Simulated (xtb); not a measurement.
Cl2F4In2, singlet, at a GFN2-xTB geometry (such geometries of metal compounds can be far from the true shape); GFN2-xTB with ALPB(water) (xtb).

xtb was given this input:
```
$ xtb mol.xyz --gfn 2 --chrg 0 --uhf 0 --alpb water --json

# file mol.xyz
8

In     1.72103688    -0.00315518     0.00797254
In    -1.72103688     0.00315518    -0.00797254
Cl     0.00318646     1.75097383     0.00509527
F      2.69797224    -0.55097889     1.60819472
F      2.71475772     0.54105573    -1.58312077
Cl    -0.00318646    -1.75097383    -0.00509527
F     -2.71278729     0.54171008     1.58627158
F     -2.69994268    -0.53178692    -1.61134553
```

What the program printed (banner, timings and long lists left out):

```
   ID    Z sym.   atoms
    1   49 In     1, 2
    2   17 Cl     3, 6
    3    9 F      4, 5, 7, 8

           -------------------------------------------------
          |                Calculation Setup                |
           -------------------------------------------------

molecular fragmentation (1/2 indicates fragments):
11111112
# atoms in fragment 1/2:     7     1
 fragment masses (1/2) :      357.54       19.00
CMA distance (Bohr)    :   6.346
constraining FC (au)   :  0.0500

           -------------------------------------------------
          |                 G F N 2 - x T B                 |
           -------------------------------------------------

      * Solvation model:               ALPB
        Solvent                        water
        Parameter file                 internal GFN2-xTB/ALPB
        Dielectric constant                8.0200E+01
        Reference state                gsolv [1 M gas/solution]
        Free energy shift                  1.0808E-03 Eh       6.7819E-01 kcal/mol
        Temperature                        2.9815E+02 K
        Density                            1.0000E+00 kg/L
        Solvent mass                       1.8000E+01 g/mol
        Interaction kernel             P16
        Born radius scaling (c1)           1.4744E+00
        Born radii integrator          GBOBC
        Born offset                        0.0000E+00 a0       0.0000E+00 AA
        H-bond correction              true
        Ion screening                  false
        Surface tension                    1.0000E-05 Eh       1.5569E+01 dyn/cm
        Grid points                               230 per atom

          ...................................................
          :                      SETUP                      :
          :.................................................:
          :  # basis functions                  56          :
          :  # atomic orbitals                  52          :
          :  # shells                           20          :
          :  # electrons                        48          :
          :  max. iterations                   250          :
          :  Hamiltonian                  GFN2-xTB          :
          :  restarted?                      false          :
          :  GBSA solvation                   true          :
          :  PC potential                    false          :
          :  electronic temp.          300.0000000     K    :
          :  accuracy                    1.0000000          :
          :  -> integral cutoff          0.2500000E+02      :
          :  -> integral neglect         0.1000000E-07      :
          :  -> SCF convergence          0.1000000E-05 Eh   :
          :  -> wf. convergence          0.1000000E-03 e    :
          :  Broyden damping             0.4000000          :
          :  net charge                          0          :
          :  unpaired electrons                  0          :
          ...................................................

 iter      E             dE          RMSdq      gap      omega  full diag
   1    -30.7508502 -0.307509E+02  0.170E+01    2.85       0.0  T
   2    -30.7637940 -0.129438E-01  0.103E+01    3.39       1.0  T
   3    -30.7638725 -0.785402E-04  0.819E-01    3.31       1.0  T
   4    -30.7651426 -0.127009E-02  0.616E-01    3.41       1.0  T
   5    -30.7652319 -0.892716E-04  0.520E-01    3.38       1.0  T
   6    -30.7652694 -0.375089E-04  0.102E-01    3.40       1.0  T
   7    -30.7652873 -0.178611E-04  0.402E-02    3.40       1.0  T
   8    -30.7652888 -0.148849E-05  0.229E-02    3.40       1.5  T
   9    -30.7652890 -0.222870E-06  0.345E-03    3.40      10.3  T
  10    -30.7652890 -0.255120E-08  0.298E-04    3.40     118.5  T
  11    -30.7652890 -0.256321E-09  0.122E-04    3.40     289.9  T

   *** convergence criteria satisfied after 11 iterations ***

         :::::::::::::::::::::::::::::::::::::::::::::::::::::
         ::                     SUMMARY                     ::
         :::::::::::::::::::::::::::::::::::::::::::::::::::::
         :: total energy             -30.755468067723 Eh    ::
         :: total w/o Gsasa/hb       -30.750436937734 Eh    ::
         :: gradient norm              0.010403880756 Eh/a0 ::
         :: HOMO-LUMO gap              3.399820272857 eV    ::
         ::.................................................::
         :: SCC energy               -30.765277407441 Eh    ::
         :: -> isotropic ES            0.122001294427 Eh    ::
         :: -> anisotropic ES          0.008954373066 Eh    ::
         :: -> anisotropic XC         -0.002799829122 Eh    ::
         :: -> dispersion             -0.007876297371 Eh    ::
         :: -> Gsolv                  -0.016766185338 Eh    ::
         ::    -> Gelec               -0.011735055349 Eh    ::
         ::    -> Gsasa               -0.003383721946 Eh    ::
         ::    -> Ghb                 -0.002728167741 Eh    ::
         ::    -> Gshift               0.001080759698 Eh    ::
         :: repulsion energy           0.009809339717 Eh    ::
         :: add. restraining           0.000000000000 Eh    ::
         :: total charge              -0.000000000000 e     ::
         :::::::::::::::::::::::::::::::::::::::::::::::::::::

           -------------------------------------------------
          |                Property Printout                |
           -------------------------------------------------

    * Orbital Energies and Occupations

         #    Occupation            Energy/Eh            Energy/eV
      -------------------------------------------------------------
         1        2.0000           -1.1321712             -30.8079
       ...           ...                  ...                  ...
        12        2.0000           -0.5354326             -14.5699
        13        2.0000           -0.5331627             -14.5081
        14        2.0000           -0.5306647             -14.4401
        15        2.0000           -0.5301239             -14.4254
        16        2.0000           -0.5268776             -14.3371
        17        2.0000           -0.5254746             -14.2989
        18        2.0000           -0.5252239             -14.2921
        19        2.0000           -0.5242011             -14.2642
        20        2.0000           -0.5214599             -14.1896
        21        2.0000           -0.5207558             -14.1705
        22        2.0000           -0.5199610             -14.1489
        23        2.0000           -0.5196128             -14.1394
        24        2.0000           -0.5195742             -14.1383 (HOMO)
        25                         -0.3946331             -10.7385 (LUMO)
        26                         -0.3809064             -10.3650
        27                         -0.1453800              -3.9560
        28                         -0.1445777              -3.9342
        29                         -0.1103043              -3.0015
        30                         -0.1039963              -2.8299
        31                         -0.0873917              -2.3781
        32                         -0.0822929              -2.2393
        33                         -0.0789553              -2.1485
        34                         -0.0782750              -2.1300
        35                         -0.0781384              -2.1263
       ...                                ...                  ...
        52                          0.8768459              23.8602
      -------------------------------------------------------------
                  HL-Gap            0.1249411 Eh            3.3998 eV
             Fermi-level           -0.4571037 Eh          -12.4384 eV

     #   Z          covCN         q      C6AA      α(0)
     1  49 In       3.378     0.431   263.788    30.644
     2  49 In       3.378     0.431   263.788    30.644
     3  17 Cl       1.548     0.145    94.988    14.911
     4   9 F        0.688    -0.288    12.197     4.123
     5   9 F        0.688    -0.288    12.197     4.123
     6  17 Cl       1.548     0.145    94.988    14.911
     7   9 F        0.688    -0.288    12.197     4.123
     8   9 F        0.688    -0.288    12.197     4.123

 Mol. C6AA /au·bohr⁶  :       4237.611824
 Mol. C8AA /au·bohr⁸  :     329145.294142
 Mol. α(0) /au        :        107.602203

Wiberg/Mayer (AO) data.
largest (>0.10) Wiberg bond orders for each atom

 ---------------------------------------------------------------------------
     #   Z sym  total        # sym  WBO       # sym  WBO       # sym  WBO
 ---------------------------------------------------------------------------
     1  49 In   3.112 --     5 F    0.915     4 F    0.915     6 Cl   0.624
                             3 Cl   0.624
     2  49 In   3.112 --     7 F    0.915     8 F    0.915     6 Cl   0.624
                             3 Cl   0.624
     3  17 Cl   1.823 --     2 In   0.624     1 In   0.624     6 Cl   0.213
     4   9 F    1.199 --     1 In   0.915
     5   9 F    1.199 --     1 In   0.915
     6  17 Cl   1.823 --     2 In   0.624     1 In   0.624     3 Cl   0.213
     7   9 F    1.199 --     2 In   0.915
     8   9 F    1.199 --     2 In   0.915
 ---------------------------------------------------------------------------

Topologies differ in total number of bonds
Writing topology from bond orders to xtbtopo.mol

molecular dipole:
                 x           y           z       tot (Debye)
 q only:        0.000       0.000      -0.000
   full:        0.000       0.000      -0.000       0.000
molecular quadrupole (traceless):
                xx          xy          yy          xz          yz          zz
 q only:      -16.729       0.063      17.700      -0.073       0.054      -0.972
  q+dip:      -22.542       0.084      23.227      -0.101       0.070      -0.685
   full:      -18.124       0.075      22.878      -0.062       0.081      -4.754

           -------------------------------------------------
          | TOTAL ENERGY              -30.755468067723 Eh   |
          | GRADIENT NORM               0.010403880756 Eh/α |
          | HOMO-LUMO GAP               3.399820272857 eV   |
           -------------------------------------------------

normal termination of xtb
```
